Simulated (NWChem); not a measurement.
|  | SMILES | formula | geometry optimised at |
|---|---|---|---|
| A | [Cl][BiH][Cl] | BiHCl2 | PBE0/def2-SVP |
| B | [O]([SiH3])[GeH3] | GeSiH6O | PBE0/def2-SVP |
| C | [SH][Ba][F] | BaHSF | PBE0/def2-SVP |
| D | [SiH3]O[SiH3] | Si2H6O | PBE0/def2-SVP |

Q: Rank by lowest singlet excitation energy, lowest first, as NWChem gives it at CAM-B3LYP/def2-SVPD, TDA; def2 core potentials past Kr. Flexible species stand in one conformer each, which need not be the lowest.

A: C (3.51 eV), A (4.58 eV), B (6.89 eV), D (7.23 eV)
